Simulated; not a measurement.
Computed with an electronic-structure code on PBE0-D4/def2-TZVP structures; ΔE is electronic, products minus reactants. CCSD(T)/CBS adds triple-zeta CCSD(T) − MP2 to the extrapolated MP2 energy (def2 sets, frozen cores). This one scheme is used for every species. DFT in def2-TZVPP. One conformer a species, not always the lowest.

`B[Si](F)(F)F` + CH₃NH₂ → `CN[Si](F)(F)F` + BH₃  (cleavage of the Si–B bond)

| species | BHLYP energy (Eh) |
| --- | --- |
| `B[Si](F)(F)F` | -615.28902 |
| CH₃NH₂ | -95.83573 |
| `CN[Si](F)(F)F` | -684.56203 |
| BH₃ | -26.60116 |

Q: Work out ΔE.

A: ΔE = (-684.56203) + (-26.60116) − (-615.28902) − (-95.83573) = -0.03844 Eh = -24.1 kcal/mol. CCSD(T)/CBS gives -23.2 kcal/mol.

Largest T1 diagnostic among the species: 0.012.

From PBE to PBE0 (25 % exact exchange), in def2-TZVPP and without D4, ΔE moves by −2.3 kcal/mol. Leaving LDA and LC-ωPBE aside and taking each functional with its dispersion term where it has one, the values, not all of them listed here, spread over 6.1 kcal/mol, from BHLYP-D4 to PBE-D4. LDA lies −2.8 kcal/mol from PBE without D4.

Wall times of runs on species here (4 to 10 atoms): PBE-D4/def2-TZVPP single point (4 runs), 0.65 to 3.3 s each; PBE0-D4/def2-TZVP vibrational analysis (4 runs), 3.5 s to 3 min each. They ran on 2 to 4 threads (processor not recorded). The program was a development build.
